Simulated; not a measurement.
Reaction (cleavage of the Si–Sn bond): `[CH3][SnH2][SiH2]O` + `FBS` → `O[SiH2]SBF` + `[CH3][SnH3]`

Calculated with an electronic-structure code (gas phase, PBE0-D4/def2-TZVP geometries, no zero-point term in ΔE). CCSD(T)/CBS is the MP2 limit (def2-TZVPP, def2-QZVPP) plus CCSD(T) − MP2 in def2-TZVPP, frozen cores. This one scheme is used for every species. DFT in def2-TZVPP. def2 core potentials past Kr. For Sn outer-core shells are correlated without core-valence functions, which leaves a few kJ/mol of doubt a bond. Each species was taken in one conformer, which may not be the lowest.

(1) Is it downhill or uphill in electronic energy at CCSD(T)/CBS, and by how much? (An estimate is asked.)

(2) What do these levels give: r2SCAN-D4, PBE, MP2/def2-TZVPP, CCSD/def2-TZVPP, HF/CBS(def2), MP2/CBS(def2)? (Best estimate.)

Largest T1 diagnostic among the species: 0.014.

Answers

(1) The calculation gave: Downhill: ΔE = -47.2 kJ/mol.

(2) The calculation gave: r2SCAN-D4 -50.0, PBE -41.1, MP2/def2-TZVPP -54.6, CCSD/def2-TZVPP -49.7, HF/CBS(def2) -55.9, MP2/CBS(def2) -51.5 kJ/mol.

From PBE to PBE0 (25 % exact exchange), in def2-TZVPP and without D4, ΔE moves by −4.3 kJ/mol.

Wall-clock times of runs on species here (5 to 12 atoms): PBE0-D4/def2-TZVPP single point (4 runs), 0.65 to 3.5 s each on 2 to 4 threads; CCSD(T)/def2-QZVPP single point, 3.1 min on 2 threads. They ran on Arm Neoverse V1 or Intel Xeon 6975P-C (where recorded). Some hosts were shared with other jobs. The program was a development build.
